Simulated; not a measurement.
Nudged elastic band run: AlClF4H4OW

Input file:

```yaml
crystal:
  periodic: [false, false, false]
  atoms:
    - { symbol: W, position_ang: [0.131749, -0.143989, 0.15159] }
    - { symbol: F, position_ang: [-0.4242, -0.017063, 1.890612] }
    - { symbol: Cl, position_ang: [2.107841, 1.129482, 0.360472] }
    - { symbol: H, position_ang: [-0.120468, 1.478481, 0.117919] }
    - { symbol: F, position_ang: [-1.587297, 0.127354, -0.498621] }
    - { symbol: F, position_ang: [-0.703892, -2.084153, 0.316677] }
    - { symbol: F, position_ang: [0.594198, -0.565578, -1.565707] }
    - { symbol: O, position_ang: [1.487247, -1.531082, 0.853496] }
    - { symbol: Al, position_ang: [0.593764, -3.197487, 0.944921] }
    - { symbol: H, position_ang: [1.097122, -4.168093, -0.181179] }
    - { symbol: H, position_ang: [0.324122, -3.614905, 2.433542] }
    - { symbol: H, position_ang: [2.378514, -1.309969, 1.093678] }
basis:
  gaussian: { orbitals: def2-SVP }
hamiltonian:
  xc: hf
neb:
  order_check: false
  images: 5
  f_tol: 0.05
  max_iterations: 60
  final_atoms:
    - { symbol: W, position_ang: [-0.27480635, -0.12973462, -0.44332198] }
    - { symbol: F, position_ang: [0.02612246, -0.32137525, 2.5245415] }
    - { symbol: Cl, position_ang: [2.91875474, -0.42916657, 0.48735854] }
    - { symbol: H, position_ang: [0.17583139, 1.47721242, -0.69059276] }
    - { symbol: F, position_ang: [-1.7093725, 0.37724006, 0.5719856] }
    - { symbol: F, position_ang: [-0.60340174, -2.38168467, -0.03879528] }
    - { symbol: F, position_ang: [0.08541256, -0.53571374, -2.19766528] }
    - { symbol: O, position_ang: [1.40248304, -1.06807101, 0.23800896] }
    - { symbol: Al, position_ang: [0.94188624, -2.8964545, 0.62453815] }
    - { symbol: H, position_ang: [1.74424279, -3.90955576, -0.26145365] }
    - { symbol: H, position_ang: [0.87597957, -2.9739223, 2.20777404] }
    - { symbol: H, position_ang: [0.2955678, -1.10577606, 2.89502216] }
  initial_path:
    images:
      - { positions_ang: [[0.131749, -0.143989, 0.15159], [-0.4242, -0.017063, 1.890612], [2.107841, 1.129482, 0.360472], [-0.120468, 1.478481, 0.117919], [-1.587297, 0.127354, -0.498621], [-0.703892, -2.084153, 0.316677], [0.594198, -0.565578, -1.565707], [1.487247, -1.531082, 0.853496], [0.593764, -3.197487, 0.944921], [1.097122, -4.168093, -0.181179], [0.324122, -3.614905, 2.433542], [2.378514, -1.309969, 1.093678]] }
      - { positions_ang: [[0.10119873, -0.09799863, 0.08446397], [-0.3067967, 0.00318626, 1.97600547], [2.21416457, 0.74205222, 0.26451753], [-0.05986611, 1.55679901, 0.04940906], [-1.66065063, 0.0898089, -0.38059075], [-0.4635102, -2.00791182, 0.20808245], [0.44091675, -0.39298977, -1.67610886], [1.47493157, -1.53546054, 0.82378977], [0.74769835, -3.21907969, 0.96696857], [1.19847436, -4.21484632, -0.151923], [0.33745724, -3.65058022, 2.39961901], [1.85468207, -1.16998139, 1.35316679]] }
      - { positions_ang: [[0.07064846, -0.05200826, 0.01733795], [-0.18939339, 0.02343551, 2.06139894], [2.32048813, 0.35462245, 0.16856305], [0.00073578, 1.63511701, -0.01910088], [-1.73400425, 0.0522638, -0.26256051], [-0.2231284, -1.93167064, 0.09948791], [0.28763549, -0.22040154, -1.78651072], [1.46261613, -1.53983908, 0.79408353], [0.90163271, -3.24067238, 0.98901613], [1.29982673, -4.26159965, -0.122667], [0.35079249, -3.68625544, 2.36569602], [1.33085013, -1.02999378, 1.61265558]] }
      - { positions_ang: [[0.04009819, -0.00601789, -0.04978808], [-0.07199009, 0.04368477, 2.14679242], [2.4268117, -0.03280733, 0.07260858], [0.06133767, 1.71343502, -0.08761082], [-1.80735788, 0.0147187, -0.14453026], [0.0172534, -1.85542946, -0.00910664], [0.13435424, -0.04781332, -1.89691258], [1.4503007, -1.54421762, 0.7643773], [1.05556706, -3.26226507, 1.0110637], [1.40117909, -4.30835297, -0.09341101], [0.36412773, -3.72193067, 2.33177303], [0.8070182, -0.89000617, 1.87214436]] }
      - { positions_ang: [[-0.06486999, -0.0472568, -0.18096604], [-0.0392859, -0.0780019, 2.27270878], [2.59079271, -0.16492707, 0.21085856], [0.09950224, 1.63469415, -0.2886048], [-1.77469609, 0.13555915, 0.09430836], [-0.18963165, -2.03084786, -0.01900285], [0.11804034, -0.21044679, -1.99716348], [1.43436148, -1.38550208, 0.58892119], [1.01767345, -3.14032821, 0.88222185], [1.51553366, -4.17542057, -0.14942522], [0.53474501, -3.47259454, 2.29044004], [0.63653473, -0.96192947, 2.21310363]] }
      - { positions_ang: [[-0.16983817, -0.08849571, -0.31214401], [-0.00658172, -0.19968858, 2.39862514], [2.75477373, -0.29704682, 0.34910855], [0.13766682, 1.55595329, -0.48959878], [-1.74203429, 0.25639961, 0.33314698], [-0.3965167, -2.20626627, -0.02889907], [0.10172645, -0.37308027, -2.09741438], [1.41842226, -1.22678654, 0.41346507], [0.97977985, -3.01839136, 0.75338], [1.62988822, -4.04248816, -0.20543944], [0.70536229, -3.22325842, 2.24910704], [0.46605127, -1.03385277, 2.55406289]] }
      - { positions_ang: [[-0.27480635, -0.12973462, -0.44332198], [0.02612246, -0.32137525, 2.5245415], [2.91875474, -0.42916657, 0.48735854], [0.17583139, 1.47721242, -0.69059276], [-1.7093725, 0.37724006, 0.5719856], [-0.60340174, -2.38168467, -0.03879528], [0.08541256, -0.53571374, -2.19766528], [1.40248304, -1.06807101, 0.23800896], [0.94188624, -2.8964545, 0.62453815], [1.74424279, -3.90955576, -0.26145365], [0.87597957, -2.9739223, 2.20777404], [0.2955678, -1.10577606, 2.89502216]] }
```

Launched with:

```bash
$ dft run input.yaml --threads 4 --pin off --max-ram 5120MiB --backend cpu --events-out ev --progress --plain --runs-dir out
```

Output, in part (warnings, iteration lines):

```
NEB end point (image 0): max|allowed force component| = 1.476e-2 eV/Å (the criterion of neb.relax_end_points is 1.000e-2)
NEB end point (image 6): max|allowed force component| = 1.589e-2 eV/Å (the criterion of neb.relax_end_points is 1.000e-2)
NEB iter   1: max|band force component| = 1.852e1 eV/Å  barrier→ = 13.9159 eV  barrier← = 10.6184 eV  Δτ_max = 0.2000 Å  (1272 SCF iters)
NEB iter   2: max|band force component| = 8.651e0 eV/Å  barrier→ = 10.3578 eV  barrier← = 7.0603 eV  Δτ_max = 0.2000 Å  (396 SCF iters)
NEB iter   3: max|band force component| = 5.237e0 eV/Å  barrier→ = 7.1461 eV  barrier← = 3.8486 eV  Δτ_max = 0.2000 Å  (325 SCF iters)
NEB iter   4: max|band force component| = 2.758e0 eV/Å  barrier→ = 4.1397 eV  barrier← = 0.8422 eV  Δτ_max = 0.2000 Å  (294 SCF iters)
NEB iter   5: max|band force component| = 1.475e0 eV/Å  barrier→ = 4.0161 eV  barrier← = 0.7186 eV  Δτ_max = 0.2000 Å  (291 SCF iters)
NEB iter   6: max|band force component| = 1.614e1 eV/Å  barrier→ = 6.8668 eV  barrier← = 3.5693 eV  Δτ_max = 0.0999 Å  (288 SCF iters)
NEB iter   7: max|band force component| = 9.567e0 eV/Å  barrier→ = 4.3726 eV  barrier← = 1.0751 eV  Δτ_max = 0.1959 Å  (294 SCF iters)
NEB iter   8: max|band force component| = 3.768e0 eV/Å  barrier→ = 3.8626 eV  barrier← = 0.5651 eV  Δτ_max = 0.1964 Å  (298 SCF iters)
NEB iter   9: max|band force component| = 5.897e-1 eV/Å  barrier→ = 3.8646 eV  barrier← = 0.5671 eV  Δτ_max = 0.2000 Å  (280 SCF iters)
NEB iter  10: max|band force component| = 1.319e0 eV/Å  barrier→ = 3.9217 eV  barrier← = 0.6242 eV  Δτ_max = 0.1001 Å  (294 SCF iters)
NEB iter  11: max|band force component| = 6.787e-1 eV/Å  barrier→ = 3.9820 eV  barrier← = 0.6845 eV  Δτ_max = 0.2000 Å  (300 SCF iters)
NEB iter  12: max|band force component| = 6.876e-1 eV/Å  barrier→ = 4.1770 eV  barrier← = 0.8795 eV  Δτ_max = 0.1018 Å  (301 SCF iters)
NEB iter  13: max|band force component| = 4.584e-1 eV/Å  barrier→ = 4.2253 eV  barrier← = 0.9278 eV  CI = image 4  Δτ_max = 0.1001 Å  (287 SCF iters)
NEB iter  14: max|band force component| = 4.188e-1 eV/Å  barrier→ = 4.2395 eV  barrier← = 0.9420 eV  CI = image 4  Δτ_max = 0.1006 Å  (298 SCF iters)
NEB iter  15: max|band force component| = 5.569e-1 eV/Å  barrier→ = 4.2508 eV  barrier← = 0.9532 eV  CI = image 4  Δτ_max = 0.1010 Å  (297 SCF iters)
NEB iter  16: max|band force component| = 7.452e-1 eV/Å  barrier→ = 4.2465 eV  barrier← = 0.9490 eV  CI = image 4  Δτ_max = 0.1007 Å  (300 SCF iters)
NEB iter  17: max|band force component| = 9.256e-1 eV/Å  barrier→ = 4.2104 eV  barrier← = 0.9129 eV  CI = image 4  Δτ_max = 0.1007 Å  (299 SCF iters)
NEB iter  18: max|band force component| = 1.164e0 eV/Å  barrier→ = 4.1877 eV  barrier← = 0.8902 eV  CI = image 4  Δτ_max = 0.2000 Å  (305 SCF iters)
NEB iter  19: max|band force component| = 1.478e0 eV/Å  barrier→ = 4.1827 eV  barrier← = 0.8852 eV  CI = image 4  Δτ_max = 0.1964 Å  (290 SCF iters)
NEB iter  20: max|band force component| = 2.186e0 eV/Å  barrier→ = 4.3638 eV  barrier← = 1.0663 eV  CI = image 4  Δτ_max = 0.1959 Å  (295 SCF iters)
NEB iter  21: max|band force component| = 2.473e0 eV/Å  barrier→ = 4.4548 eV  barrier← = 1.1573 eV  CI = image 4  Δτ_max = 0.1875 Å  (305 SCF iters)
NEB iter  22: max|band force component| = 2.452e0 eV/Å  barrier→ = 4.5064 eV  barrier← = 1.2089 eV  CI = image 4  Δτ_max = 0.1952 Å  (303 SCF iters)
NEB iter  23: max|band force component| = 2.339e0 eV/Å  barrier→ = 4.4043 eV  barrier← = 1.1068 eV  CI = image 4  Δτ_max = 0.1883 Å  (311 SCF iters)
NEB iter  24: max|band force component| = 2.235e0 eV/Å  barrier→ = 4.4642 eV  barrier← = 1.1667 eV  CI = image 4  Δτ_max = 0.1965 Å  (310 SCF iters)
NEB iter  25: max|band force component| = 2.164e0 eV/Å  barrier→ = 4.5872 eV  barrier← = 1.2897 eV  CI = image 4  Δτ_max = 0.1551 Å  (297 SCF iters)
NEB iter  26: max|band force component| = 2.339e0 eV/Å  barrier→ = 4.7845 eV  barrier← = 1.4870 eV  CI = image 4  Δτ_max = 0.1710 Å  (301 SCF iters)
NEB iter  27: max|band force component| = 2.527e0 eV/Å  barrier→ = 5.0766 eV  barrier← = 1.7791 eV  CI = image 4  Δτ_max = 0.1954 Å  (299 SCF iters)
NEB iter  28: max|band force component| = 2.463e0 eV/Å  barrier→ = 5.2700 eV  barrier← = 1.9725 eV  CI = image 4  Δτ_max = 0.1923 Å  (303 SCF iters)
NEB iter  29: max|band force component| = 2.732e0 eV/Å  barrier→ = 5.5175 eV  barrier← = 2.2200 eV  CI = image 4  Δτ_max = 0.1943 Å  (304 SCF iters)
NEB iter  30: max|band force component| = 2.575e0 eV/Å  barrier→ = 5.7728 eV  barrier← = 2.4753 eV  CI = image 4  Δτ_max = 0.1963 Å  (310 SCF iters)
NEB iter  31: max|band force component| = 2.169e0 eV/Å  barrier→ = 6.1174 eV  barrier← = 2.8199 eV  CI = image 4  Δτ_max = 0.1949 Å  (303 SCF iters)
NEB iter  32: max|band force component| = 1.932e0 eV/Å  barrier→ = 6.7113 eV  barrier← = 3.4138 eV  CI = image 4  Δτ_max = 0.2000 Å  (315 SCF iters)
NEB iter  33: max|band force component| = 9.218e0 eV/Å  barrier→ = 6.9841 eV  barrier← = 3.6866 eV  CI = image 4  Δτ_max = 0.1009 Å  (397 SCF iters)
NEB iter  34: max|band force component| = 8.923e0 eV/Å  barrier→ = 6.9040 eV  barrier← = 3.6065 eV  CI = image 4  Δτ_max = 0.1937 Å  (300 SCF iters)
NEB iter  35: max|band force component| = 9.463e0 eV/Å  barrier→ = 7.0829 eV  barrier← = 3.7853 eV  CI = image 4  Δτ_max = 0.1853 Å  (304 SCF iters)
NEB iter  36: max|band force component| = 9.711e0 eV/Å  barrier→ = 6.8122 eV  barrier← = 3.5147 eV  CI = image 4  Δτ_max = 0.2000 Å  (322 SCF iters)
NEB iter  37: max|band force component| = 2.133e0 eV/Å  barrier→ = 6.4238 eV  barrier← = 3.1263 eV  CI = image 4  Δτ_max = 0.1983 Å  (346 SCF iters)
NEB iter  38: max|band force component| = 2.024e0 eV/Å  barrier→ = 6.3291 eV  barrier← = 3.0316 eV  CI = image 4  Δτ_max = 0.1940 Å  (318 SCF iters)
NEB iter  39: max|band force component| = 8.475e0 eV/Å  barrier→ = 6.1693 eV  barrier← = 2.8718 eV  CI = image 4  Δτ_max = 0.0996 Å  (352 SCF iters)
NEB iter  40: max|band force component| = 8.004e0 eV/Å  barrier→ = 6.1536 eV  barrier← = 2.8561 eV  CI = image 4  Δτ_max = 0.2000 Å  (316 SCF iters)
NEB iter  41: max|band force component| = 1.674e0 eV/Å  barrier→ = 6.1153 eV  barrier← = 2.8178 eV  CI = image 4  Δτ_max = 0.1295 Å  (345 SCF iters)
NEB iter  42: max|band force component| = 3.066e0 eV/Å  barrier→ = 6.0561 eV  barrier← = 2.7586 eV  CI = image 4  Δτ_max = 0.1997 Å  (317 SCF iters)
NEB iter  43: max|band force component| = 7.802e0 eV/Å  barrier→ = 5.7630 eV  barrier← = 2.4655 eV  CI = image 4  Δτ_max = 0.0999 Å  (312 SCF iters)
NEB iter  44: max|band force component| = 4.120e0 eV/Å  barrier→ = 5.9682 eV  barrier← = 2.6707 eV  CI = image 4  Δτ_max = 0.2000 Å  (317 SCF iters)
NEB iter  45: max|band force component| = 5.101e-1 eV/Å  barrier→ = 5.9601 eV  barrier← = 2.6626 eV  CI = image 4  Δτ_max = 0.1370 Å  (315 SCF iters)
NEB iter  46: max|band force component| = 4.144e-1 eV/Å  barrier→ = 5.9293 eV  barrier← = 2.6318 eV  CI = image 4  Δτ_max = 0.0690 Å  (295 SCF iters)
NEB iter  47: max|band force component| = 3.041e-1 eV/Å  barrier→ = 5.9150 eV  barrier← = 2.6175 eV  CI = image 4  Δτ_max = 0.0699 Å  (312 SCF iters)
NEB iter  48: max|band force component| = 4.002e-1 eV/Å  barrier→ = 5.9028 eV  barrier← = 2.6053 eV  CI = image 4  Δτ_max = 0.1405 Å  (301 SCF iters)
NEB iter  49: max|band force component| = 8.429e-1 eV/Å  barrier→ = 5.8812 eV  barrier← = 2.5837 eV  CI = image 4  Δτ_max = 0.1364 Å  (314 SCF iters)
NEB iter  50: max|band force component| = 1.013e0 eV/Å  barrier→ = 5.8636 eV  barrier← = 2.5661 eV  CI = image 4  Δτ_max = 0.1972 Å  (304 SCF iters)
NEB iter  51: max|band force component| = 7.136e-1 eV/Å  barrier→ = 5.8437 eV  barrier← = 2.5462 eV  CI = image 4  Δτ_max = 0.0974 Å  (317 SCF iters)
NEB iter  52: max|band force component| = 5.662e-1 eV/Å  barrier→ = 5.8418 eV  barrier← = 2.5443 eV  CI = image 4  Δτ_max = 0.1006 Å  (313 SCF iters)
NEB iter  53: max|band force component| = 3.665e-1 eV/Å  barrier→ = 5.8329 eV  barrier← = 2.5354 eV  CI = image 4  Δτ_max = 0.0774 Å  (311 SCF iters)
NEB iter  54: max|band force component| = 2.923e-1 eV/Å  barrier→ = 5.8242 eV  barrier← = 2.5267 eV  CI = image 4  Δτ_max = 0.0857 Å  (304 SCF iters)
NEB iter  55: max|band force component| = 2.552e-1 eV/Å  barrier→ = 5.8114 eV  barrier← = 2.5139 eV  CI = image 4  Δτ_max = 0.1069 Å  (303 SCF iters)
NEB iter  56: max|band force component| = 1.438e-1 eV/Å  barrier→ = 5.7852 eV  barrier← = 2.4877 eV  CI = image 4  Δτ_max = 0.1498 Å  (300 SCF iters)
NEB iter  57: max|band force component| = 3.318e-1 eV/Å  barrier→ = 5.7196 eV  barrier← = 2.4221 eV  CI = image 4  Δτ_max = 0.0755 Å  (294 SCF iters)
NEB iter  58: max|band force component| = 4.587e-1 eV/Å  barrier→ = 5.6826 eV  barrier← = 2.3851 eV  CI = image 4  Δτ_max = 0.0752 Å  (309 SCF iters)
NEB iter  59: max|band force component| = 6.627e-1 eV/Å  barrier→ = 5.6369 eV  barrier← = 2.3394 eV  CI = image 4  Δτ_max = 0.0752 Å  (307 SCF iters)
NEB iter  60: max|band force component| = 7.080e-1 eV/Å  barrier→ = 5.5762 eV  barrier← = 2.2787 eV  CI = image 4  Δτ_max = 0.1510 Å  (304 SCF iters)
Error: NEB band did not converge after 60 iterations: max|band force component| = 7.08e-1 eV/Å (threshold 5.0e-2); raise `neb.max_iterations` in a new run, which can start from the last band evaluated (`neb.initial_path`, with `crystal.atoms` and `neb.final_atoms` set to its first and last images), …
```

The run ended unconverged. The band didn't meet its force threshold, so its energies are provisional: the largest band force was still 0.71 eV/Å, and over the last iterations the top moved between 5.58 and 5.68 eV. Neighbouring images lie up to 2.8 Å apart, so the band is torn or far too coarse. The orbitals stay closed-shell, which can raise the energy where a bond breaks towards radicals; this wasn't checked here.

Final band (atoms are numbered from 1 in the order of the input):

```json
{"image": "0", "path coordinate (Å)": "0.00", "energy (kcal/mol)": "0.0", "W1–F2 (Å)": "1.83", "W1–Cl3 (Å)": "2.36", "O8–H12 (Å)": "0.95"}
{"image": "1", "path coordinate (Å)": "2.57", "energy (kcal/mol)": "10.0", "W1–F2 (Å)": "1.87", "W1–Cl3 (Å)": "2.32", "O8–H12 (Å)": "0.95"}
{"image": "2", "path coordinate (Å)": "5.13", "energy (kcal/mol)": "35.0", "W1–F2 (Å)": "2.00", "W1–Cl3 (Å)": "2.29", "O8–H12 (Å)": "1.00"}
{"image": "3", "path coordinate (Å)": "7.70", "energy (kcal/mol)": "15.9", "W1–F2 (Å)": "3.55", "W1–Cl3 (Å)": "2.29", "O8–H12 (Å)": "2.74"}
{"image": "4", "path coordinate (Å)": "10.26", "energy (kcal/mol)": "128.6", "W1–F2 (Å)": "4.46", "W1–Cl3 (Å)": "2.65", "O8–H12 (Å)": "4.20"}
{"image": "5", "path coordinate (Å)": "13.05", "energy (kcal/mol)": "77.6", "W1–F2 (Å)": "3.90", "W1–Cl3 (Å)": "3.31", "O8–H12 (Å)": "4.12"}
{"image": "6", "path coordinate (Å)": "15.84", "energy (kcal/mol)": "76.0", "W1–F2 (Å)": "2.99", "W1–Cl3 (Å)": "3.34", "O8–H12 (Å)": "2.88"}
```

The run took 13 min on 4 threads of Arm Neoverse V2, with other jobs on the host, peak memory 0.59 GiB.
